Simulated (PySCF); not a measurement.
Several molecules and their computed UV-vis stick spectra, shuffled. Level of theory: TDDFT B3LYP/def2-SVPD, vertical, gas phase, core orbitals frozen in the response in PySCF 2.14.0, density-fitted response routines. Geometries: GFN2-xTB; one conformer of each isolated species. Triplets are in the Tamm–Dancoff approximation.

A. `CS[SiH2]P[SiH2][SiH3]`
B. `CSc1ccccc1`
C. `C/C=P\P(C)C`
D. `C/C=P/CCP`
E. `C=C[C@@H]([SiH3])Cl`

Lowest singlet levels (six at most, fewer where fewer were computed) with oscillator strengths:

1. 4.99 eV (f 0.014); 5.30 eV (f 0.006); 5.38 eV (f 0.001); 5.59 eV (f 0.005); 5.66 eV (f 0.002); 5.80 eV (f 0.017); T1 4.74 eV
2. 4.59 eV (f 0.014); 5.03 eV (f 0.240); 5.10 eV (f 0.002); 5.53 eV (f 0.005); 5.87 eV (f 0.012); 6.10 eV (f 0.056); T1 3.79 eV
3. 5.90 eV (f 0.071); 6.36 eV (f 0.029); 6.57 eV (f 0.065); 6.88 eV (f 0.193); 6.97 eV (f 0.060); 7.15 eV (f 0.101); T1 4.28 eV
4. 4.07 eV (f 0.124); 4.93 eV (f 0.189); 5.54 eV (f 0.028); 5.65 eV (f 0.000); 5.71 eV (f 0.023); 6.18 eV (f 0.029); T1 2.67 eV
5. 3.42 eV (f 0.011); 4.86 eV (f 0.067); 5.43 eV (f 0.203); 5.49 eV (f 0.053); 5.80 eV (f 0.030); 5.93 eV (f 0.008); T1 2.72 eV

**Question.** Which spectrum belongs to which structure?

**Answer.** 1 = A, 2 = B, 3 = E, 4 = D, 5 = C.
- A: S1 at 4.99 eV, HOMO→LUMO (88%); Löwdin shares by element: HOMO sulfur 64%, carbon 9%, silicon 9% or more, phosphorus 8%; LUMO silicon 38% or more, sulfur 16%, phosphorus 10% (atoms not listed hold the other 37%); HOMO -6.56 and LUMO -0.63 eV.
- B: S1 at 4.59 eV, HOMO→LUMO (88%); Löwdin shares by element: HOMO sulfur 46%, carbon 29% or more (atoms not listed hold the other 25%); LUMO carbon 70% or more (atoms not listed hold the other 30%); HOMO -5.87 and LUMO -0.52 eV; point group Cs.
- C: S1 at 3.42 eV, HOMO→LUMO (96%); Löwdin shares by element: HOMO phosphorus 71%, carbon 13% or more (atoms not listed hold the other 16%); LUMO phosphorus 46%, carbon 39% or more (atoms not listed hold the other 15%); HOMO -6.04 and LUMO -1.67 eV.
- D: S1 at 4.07 eV, HOMO→LUMO (74%), HOMO-1→LUMO (24%); Löwdin shares by element: HOMO phosphorus 53%, carbon 22% or more, hydrogen 5% or more (atoms not listed hold the other 21%); LUMO phosphorus 46%, carbon 34% or more (atoms not listed hold the other 20%); HOMO -6.12 and LUMO -1.50 eV.
- E: S1 at 5.90 eV, HOMO→LUMO (65%), HOMO-1→LUMO (28%); Löwdin shares by element: HOMO carbon 63%, chlorine 18% (atoms not listed hold the other 20%); LUMO carbon 61%, chlorine 19% (atoms not listed hold the other 20%); HOMO -7.39 and LUMO -0.80 eV.

Time and hardware: 5 timed runs behind this (TDDFT B3LYP/def2-SVPD; inputs of 12 to 17 atoms) took 23 s to 2.3 min of wall time each (median 78 s), on one thread of various Arm Neoverse and Intel Xeon processors (where recorded). Some hosts were shared, so the times are rough.
